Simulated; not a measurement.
`C[SiH2][SiH2][SiH2][SiH2][SiH2][SiH2][SiH2][SiH2][SiH2]C` was relaxed with r2SCAN-D4 (def2-SVP) in these states: charge +1 doublet, neutral singlet. The geometries follow in no particular order.

A:

Cartesian coordinates in Å:
```
C 0.5083 4.0065 4.0755
Si 0.0590 2.2098 4.3084
Si 1.9754 0.8001 3.9066
Si 2.5713 1.5345 1.7230
Si 0.7042 1.4643 0.3080
Si -0.3672 -0.6192 0.5474
Si -2.2407 -0.6480 -0.8774
Si -1.5445 -0.0639 -3.0411
Si 0.4954 -1.2229 -3.5133
Si -0.2289 -3.4919 -3.1949
C -1.7025 -3.8899 -4.2693
H 1.3237 4.3077 4.7516
H -0.3702 4.6328 4.3087
H 0.8097 4.2260 3.0397
H -0.9639 1.7187 3.3363
H -0.3281 1.8572 5.7096
H 1.5655 -0.6345 3.9344
H 3.0442 1.0669 4.9129
H 3.6163 0.5631 1.2630
H 3.1442 2.9039 1.8929
H 1.1535 1.6129 -1.1132
H -0.2331 2.5807 0.6412
H -0.7760 -0.8288 1.9698
H 0.5950 -1.6969 0.1579
H -3.2224 0.3736 -0.3987
H -2.8746 -2.0009 -0.9206
H -1.2080 1.3899 -3.1640
H -2.4982 -0.4714 -4.1154
H 0.9707 -0.9653 -4.9036
H 1.5680 -0.8839 -2.5319
H -0.5157 -3.5877 -1.7326
H 1.0006 -4.2733 -3.5410
H -1.9603 -4.9560 -4.1468
H -1.4843 -3.7170 -5.3343
H -2.5865 -3.2970 -3.9889
```

B:

Cartesian coordinates in Å:
```
C 5.6546 -0.9679 0.6299
Si 4.6909 -1.0351 -0.9915
Si 3.9397 1.1179 -1.5617
Si 2.7990 1.9776 0.3041
Si 1.2640 0.3403 0.9994
Si -0.0366 -0.3536 -0.8320
Si -1.6402 -1.9098 -0.1057
Si -2.7045 -0.9838 1.7756
Si -3.3177 1.2129 1.2098
Si -4.5808 1.0905 -0.7695
C -5.9804 -0.1587 -0.5654
H 6.5358 -0.3128 0.5354
H 6.0061 -1.9699 0.9250
H 5.0242 -0.5761 1.4444
H 3.4915 -1.9219 -0.8428
H 5.5400 -1.6014 -2.0872
H 3.0042 1.0719 -2.7311
H 5.0943 2.0050 -1.9199
H 2.0636 3.2402 -0.0245
H 3.7780 2.2747 1.4002
H 0.3684 0.8544 2.0859
H 2.0089 -0.8439 1.5413
H 0.8538 -0.9318 -1.8890
H -0.7287 0.8439 -1.4094
H -0.9643 -3.2021 0.2358
H -2.6543 -2.1756 -1.1771
H -1.7762 -1.0264 2.9499
H -3.9335 -1.7694 2.1224
H -4.1150 1.8382 2.3141
H -2.0811 2.0335 1.0032
H -3.6658 0.6605 -1.8759
H -5.1237 2.4396 -1.1275
H -6.5790 -0.2377 -1.4873
H -6.6549 0.1359 0.2549
H -5.5801 -1.1590 -0.3339
```

**Question.** Judge from the bond lengths which geometry belongs to which state (an estimate).

**Answer.** A is the charge +1 doublet (Si2–Si3 2.413 Å, Si9–Si10 2.403 Å, Si8–Si9 2.393 Å); B is the neutral singlet (Si2–Si3 2.350 Å, Si9–Si10 2.351 Å, Si8–Si9 2.350 Å).

At r2SCAN-D4/def2-SVP the gap within one spin of the relaxed charge 1 doublet nearly closes, so an electron or hole may be smeared out by delocalisation error.

Timing: of two timed runs behind this (r2SCAN-D4/def2-SVP relaxation; inputs of 35 atoms), the shorter took 5.3 min of wall time and the longer 12 min, on 4 threads of Intel Xeon at 2.5 GHz. Launch command: `dft run in.yaml --threads 4 --pin off --events-out ev --progress --plain --max-ram 6963MiB`. The hosts were shared with other jobs. The program was a development build.
